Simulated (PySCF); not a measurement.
Molecular orbitals of NaAt

revPBE at R = 2.818 Å; basis Na cc-pVDZ, At cc-pVDZ-PP with ECP60; scalar-relativistic core potentials; PySCF 2.14. State: ¹Σ⁺ (singlet), closed shell. Only the outer orbitals are listed, counted within each symmetry, core potentials removing the inner ones.

```
orbital  occ.  ε (eV)  on Na (%)   main shells (%)
     3π     2  -29.57        100          100 Na p
     3π     2  -29.57        100          100 Na p
     6σ     2  -29.54        100          100 Na p
     7σ     2  -16.79          2           98 At s
     8σ     2   -5.27         17  82 At p, 14 Na s
     4π     2   -4.57          5           95 At p
     4π     2   -4.57          5           95 At p
     9σ     0   -2.43         94  76 Na s, 18 Na p
     5π     0   -0.47         98           96 Na p
     5π     0   -0.47         98           96 Na p
```

Which are the highest filled and the lowest empty level, where do they sit, and how wide is the gap?

Highest filled 4π at -4.57 eV (in %: 95 At p); lowest empty 9σ at -2.43 eV (in %: 76 Na s, 18 Na p); the gap at revPBE is 2.14 eV.

```json
{
 "bond order (Mayer)": "1.02",
 "⟨S²⟩": "0.000",
 "charge on Na (Mulliken, basis-dependent)": "0.41",
 "charge on Na (Löwdin, basis-dependent)": "0.31",
 "dipole moment (positive dipole means Na(−)At(+))": "-8.22 D"
}
```

These are scalar-relativistic numbers at best; spin–orbit coupling would shift them, the dissociation energy most.
